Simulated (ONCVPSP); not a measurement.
# Logarithmic derivatives: Pr, ONCV

Pr (Z = 59), optimised norm-conserving Vanderbilt (ONCV), made with ONCVPSP 4.0.1 (LDA (Perdew-Wang 92), scalar-relativistic). Core [Xe] 4f2, reference 5d2 6s1. Waves: 6s: rc 3.80 bohr, ncon 4, nbas 7, qcut 1.5 1/bohr, 2 projectors, debl 4 Ha; p scattering state at 0.45 Ha: rc 3.55 bohr, ncon 5, nbas 9, qcut 2.4 1/bohr, 3 projectors, debl 0.3 Ha; 5d: rc 3.75 bohr, ncon 4, nbas 9, qcut 3.7 1/bohr, 2 projectors, debl 3.6 Ha; f scattering state at 0.4 Ha: rc 2.90 bohr, ncon 3, nbas 7, qcut 4.4 1/bohr, 1 projector. Local part: polynomial inside 2.00 bohr (lpopt 5, dvloc0 3 Ha). Core correction: Teter function, fcfact 2.75, rcfact 1.15.

In the p channel the program set the typed energies aside and used 0.050, 0.350, 0.650 Ha.

The phase is arctan(r·R′/R) of the radial function R(r), unwrapped; energies in Ha, scanned from -2 to 5 Ha. A pole is an energy at which the radial function vanishes at the test radius. The pseudo phase is shifted by a multiple of π to meet the all-electron one at the reference energy, and phase errors are pseudo minus all-electron; the curves can meet again beyond the range given. Levels narrower than the energy grid can be missing from the lists of poles.

For each channel, where are the poles, and over which energies does the pseudopotential scatter like the atom?

| channel | radius (bohr) | reference energy (Ha) | poles, all-electron | poles, pseudo | unbroken range about the reference energy with phases within 0.05 rad | phase error 1 Ha above the reference energy (rad) |
| --- | --- | --- | --- | --- | --- | --- |
| s | 3.86 | -0.13 | -1.48, 0.41, 2.56 | 0.34, 1.73, 2.80, 4.92 | -1.5 to 0.4 | -1.593 |
| p | 3.61 | 0.05 | -0.81, 1.01, 3.67 | -0.81, 1.01, 3.27 | -0.8 to 1.9 | -0.000 |
| d | 3.81 | -0.08 | 0.07, 1.57, 4.01 | 0.04, 1.64, 4.04 | -0.1 to 0.0 | -0.104 |
| f | 2.95 | 0.40 | -0.16, 1.70, 4.66 | 1.58 | 0.1 to 0.6 | -0.043 |

Note: ghosts flagged at negative energy: p at -22.8 eV; GHOST(+) flagged for p at 49.8 eV. A true bound ghost makes a file unfit for plane-wave use.

Phases in the d channel:

```csv
E (Ha),all-electron,pseudo
-1.98,1.417,1.410
-1.80,1.408,1.399
-1.62,1.397,1.387
-1.44,1.384,1.371
-1.26,1.367,1.352
-1.08,1.346,1.326
-0.90,1.316,1.290
-0.72,1.270,1.234
-0.54,1.190,1.134
-0.36,0.991,0.888
-0.18,-0.131,-0.256
0.00,-1.434,-1.460
0.18,-1.712,-1.896
0.36,-1.958,-2.857
0.54,-2.646,-4.086
0.72,-4.007,-4.404
0.90,-4.412,-4.527
1.08,-4.553,-4.596
1.26,-4.629,-4.643
1.44,-4.681,-4.678
1.62,-4.723,-4.709
1.80,-4.764,-4.739
1.98,-4.813,-4.772
2.16,-4.884,-4.815
2.34,-5.027,-4.888
2.52,-5.566,-5.072
2.70,-7.154,-6.205
2.88,-7.564,-7.470
3.06,-7.685,-7.668
3.24,-7.744,-7.741
3.42,-7.781,-7.781
3.60,-7.808,-7.808
3.78,-7.830,-7.829
3.96,-7.848,-7.846
4.14,-7.867,-7.863
4.32,-7.885,-7.880
4.50,-7.906,-7.900
4.68,-7.932,-7.927
4.86,-7.968,-7.973
```

Time and hardware: the ONCVPSP run behind this took 4.5 s of wall time on one thread (processor not recorded).
